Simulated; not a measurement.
Isolated molecules relaxed with PBE0-D4/def2-TZVP; ΔE leaves out vibrations. CCSD(T)/CBS is the MP2 limit (def2-TZVPP, def2-QZVPP) plus CCSD(T) − MP2 in def2-TZVPP, frozen cores. This one scheme is used for every species. DFT in def2-TZVPP. def2 core potentials past Kr. For Ge, I outer-core shells are correlated without core-valence functions, which leaves a few kJ/mol of doubt a bond. Scalar relativity is left out up to krypton. One conformer a species, not always the lowest.

`[CH3][GeH2][AlH][Cl]` + HI → `[CH3][GeH2][I]` + `[AlH2][Cl]`  (cleavage of the Ge–Al bond)

`[CH3][GeH2][AlH][Cl]`:

Cartesian coordinates in Å:
```
C -0.293 0.926 1.319
Ge 0.686 0.453 -0.313
Al -0.228 -1.554 -1.426
Cl -1.776 -2.566 -0.415
H 0.156 1.803 1.786
H -1.335 1.146 1.082
H -0.268 0.096 2.025
H 2.174 0.218 0.038
H 0.670 1.655 -1.286
H 0.214 -2.177 -2.812
```

HI:

Cartesian coordinates in Å:
```
I -0.062 0.787 0.158
H 0.062 -0.787 -0.158
```

`[CH3][GeH2][I]`:

Z-matrix (Å, degrees):
```
C
Ge 1 1.943
H 1 1.090 2 109.9
H 1 1.090 2 109.9 3 120.0
H 1 1.092 2 109.6 3 -120.0
I 2 2.525 1 108.3 3 -60.0
H 2 1.536 1 112.4 3 57.3
H 2 1.536 1 112.4 3 -177.3
```

`[AlH2][Cl]`:

Z-matrix (Å, degrees):
```
Al
Cl 1 2.097
H 1 1.575 2 117.5
H 1 1.575 2 117.5 3 -180.0
```

```csv
level,ΔE (kJ/mol)
ωB97X-V,-65.9
B2PLYP,-66.2
PBE,-53.2
CCSD/CBS(def2),-66.5
```

**Question.** What does CCSD(T)/CBS give? (Best estimate.)

**Answer.** Computed: -65.0 kJ/mol. The listed levels differ from it by -0.9, -1.2, 11.8, -1.5 kJ/mol.

Largest T1 diagnostic among the species: 0.011.

In def2-TZVPP, CCSD(T) changes the Hartree–Fock value by +24.6 kJ/mol (the triples alone add +1.5 kJ/mol) and MP2 changes it by +13.0 kJ/mol. From PBE to PBE0 (25 % exact exchange), in def2-TZVPP and without D4, ΔE moves by −6.3 kJ/mol.

CCSD(T)/CBS has its own doubt, a few kJ/mol and more with outer-core shells, so smaller differences from it don't rank the levels.

Wall-clock times of runs on species here (2 to 10 atoms): PBE0-D4/def2-TZVPP single point (4 runs), 0.35 to 4.2 s each on 2 to 4 threads; CCSD(T)/def2-QZVPP single point (2 runs), 2.6 to 4.3 s each on 2 to 4 threads; PBE0-D4/def2-TZVP relaxation (4 runs), 1.8 to 30 s each on 2 to 4 threads; MP2/def2-QZVPP single point (2 runs), 7.5 to 27 s each on 4 threads. They ran on various Arm Neoverse and Intel Xeon processors (where recorded). Some hosts were shared, and the program was a development build.
